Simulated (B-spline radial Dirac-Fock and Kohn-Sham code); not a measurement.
# Binding energies of Es²⁺

System: the Es²⁺ ion, 1s2 2s2 2p6 3s2 3p6 3d10 4s2 4p6 4d10 4f14 5s2 5p6 5d10 5f11 6s2 6p6, inside a Watson sphere of charge -2 and radius 1.6 Å (a model of the Madelung potential; inside it an electron's potential energy is raised by 18.0 eV); nuclear rms radius 5.8505 fm (A = 252).

Method: ΔSCF Dirac-Fock with Breit, self-energy and vacuum polarisation, finite nucleus, configuration average. Computed with a radial finite-basis atomic code. Correlation and solid-state effects are left out. Energies are counted from the vacuum level. Subshells whose hole state is unreliable or did not converge are left out.

All terms are in eV, carry their sign (relaxation lowers the binding energy) and add up to the binding energy; ⟨r⟩ is the mean radius of the orbital in the initial state.

| subshell | −ε (Koopmans) | relaxation | Breit | self-energy | vacuum polarisation | binding energy | ⟨r⟩ (bohr) |
| --- | --- | --- | --- | --- | --- | --- | --- |
| 1s | 139465.0 | -114.21 | -622.25 | -463.38 | 129.66 | 138394.8 | 0.012 |
| 2s | 27002.1 | -69.34 | -80.40 | -79.91 | 21.86 | 26794.3 | 0.050 |
| 2p1/2 | 26082.3 | -75.75 | -133.30 | -10.19 | 3.38 | 25866.5 | 0.040 |
| 2p3/2 | 20527.7 | -68.04 | -66.64 | -7.48 | -0.61 | 20384.9 | 0.052 |
| 3s | 7061.6 | -40.92 | -16.46 | -18.80 | 5.19 | 6990.6 | 0.131 |
| 3p1/2 | 6641.1 | -42.74 | -27.61 | -2.93 | 0.90 | 6568.7 | 0.123 |
| 3p3/2 | 5325.0 | -38.45 | -12.90 | -2.07 | -0.19 | 5271.4 | 0.143 |
| 3d3/2 | 4674.6 | -42.47 | -11.88 | 1.08 | -0.22 | 4621.1 | 0.123 |
| 3d5/2 | 4421.5 | -41.13 | -7.89 | 0.46 | -0.20 | 4372.7 | 0.129 |
| 4s | 1919.3 | -20.90 | -3.98 | -5.16 | 1.43 | 1890.7 | 0.284 |
| 4p1/2 | 1723.9 | -21.17 | -6.78 | -0.72 | 0.24 | 1695.5 | 0.281 |
| 4p3/2 | 1364.2 | -18.88 | -2.71 | -0.50 | -0.06 | 1342.0 | 0.318 |
| 4d3/2 | 1056.4 | -19.34 | -2.14 | 0.32 | -0.07 | 1035.2 | 0.312 |
| 4d5/2 | 991.8 | -18.69 | -1.15 | 0.16 | -0.06 | 972.1 | 0.323 |
| 5s | 452.5 | -9.66 | -0.96 | -1.36 | 0.38 | 440.9 | 0.583 |
| 5p1/2 | 370.5 | -9.30 | -1.58 | -0.16 | 0.06 | 359.5 | 0.602 |
| 5p3/2 | 279.0 | -7.85 | -0.53 | -0.11 | -0.02 | 270.5 | 0.679 |
| 5d3/2 | 156.6 | -6.87 | -0.31 | 0.08 | -0.02 | 149.4 | 0.747 |
| 5d5/2 | 142.5 | -6.41 | -0.10 | 0.05 | -0.02 | 136.1 | 0.775 |
| 5f | 8.24 | -3.51 | 0.10 | 0.04 | -0.01 | 4.86 | 1.152 |
| 6s | 65.89 | -2.07 | -0.19 | -0.28 | 0.08 | 63.43 | 1.301 |
| 6p1/2 | 39.30 | -1.73 | -0.26 | -0.03 | 0.01 | 37.29 | 1.435 |
| 6p3/2 | 23.87 | -1.06 | -0.07 | -0.01 | 0.00 | 22.73 | 1.705 |

For the deepest level, K (1s), the Breit terms make up -0.450 % of the binding energy, QED -0.241 % and orbital relaxation -0.083 %.

Spin-orbit splittings: 2p 5481.6 eV, 3p 1297.4 eV, 3d 248.4 eV, 4p 353.5 eV, 4d 63.13 eV, 5p 88.95 eV, 5d 13.39 eV.
